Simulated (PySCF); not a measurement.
Ga(F)(OH)2(OH2) (FGaH₄O₃), SMILES O.[OH][Ga]([OH])[F] (of its parts, which are bonded in the computed structure), neutral, multiplicity 1. Atoms are numbered in the order given.

```xyz
9

Ga     0.1475    -0.1176    -0.1250
F      1.2340     1.2090     0.3349
O      0.6489    -1.7859     0.2433
H      1.4127    -1.8396     0.8276
O     -1.0315     0.2149    -1.4381
H     -1.1075    -0.4689    -2.1106
O     -1.2633     0.6579     1.2090
H     -1.9558     0.8757     0.5603
H     -0.8603     1.5019     1.4703
```
Charge 0, spin multiplicity 1.

Geometry optimised at ωB97X-D3(BJ)/def2-SVP. The structure was generated by enumeration; whether it is a known compound was not checked. Other conformers were not sampled.

Level of theory: PySCF with PBE0/def2-TZVP.

ESP charges are fitted to the potential on shells at 1.4 to 2.0 van der Waals radii. Atomic charges (e):

```json
[
 {"atom": "Ga1", "Mulliken": "0.74", "ESP fit": "1.06", "meta-Löwdin": "1.16", "Löwdin": "-0.12", "IAO": "1.25"},
 {"atom": "F2", "Mulliken": "___", "ESP fit": "-0.49", "meta-Löwdin": "-0.55", "Löwdin": "-0.16", "IAO": "-0.58"},
 {"atom": "O3", "Mulliken": "-0.57", "ESP fit": "-0.77", "meta-Löwdin": "-0.74", "Löwdin": "-0.21", "IAO": "-0.79"},
 {"atom": "H4", "Mulliken": "0.32", "ESP fit": "0.40", "meta-Löwdin": "0.34", "Löwdin": "0.17", "IAO": "0.36"},
 {"atom": "O5", "Mulliken": "-0.62", "ESP fit": "-0.84", "meta-Löwdin": "-0.76", "Löwdin": "-0.23", "IAO": "-0.81"},
 {"atom": "H6", "Mulliken": "0.32", "ESP fit": "0.43", "meta-Löwdin": "0.35", "Löwdin": "0.17", "IAO": "0.36"},
 {"atom": "O7", "Mulliken": "___", "ESP fit": "-0.66", "meta-Löwdin": "-0.56", "Löwdin": "-0.03", "IAO": "-0.61"},
 {"atom": "H8", "Mulliken": "___", "ESP fit": "0.43", "meta-Löwdin": "0.38", "Löwdin": "0.21", "IAO": "0.40"},
 {"atom": "H9", "Mulliken": "___", "ESP fit": "0.43", "meta-Löwdin": "0.38", "Löwdin": "0.20", "IAO": "0.40"}
]
```

Fill in the missing entries. (The exact figures need the calculation; the answer reports its results.)


- F2, Mulliken: -0.43
- O7, Mulliken: -0.51
- H8, Mulliken: 0.38
- H9, Mulliken: 0.37
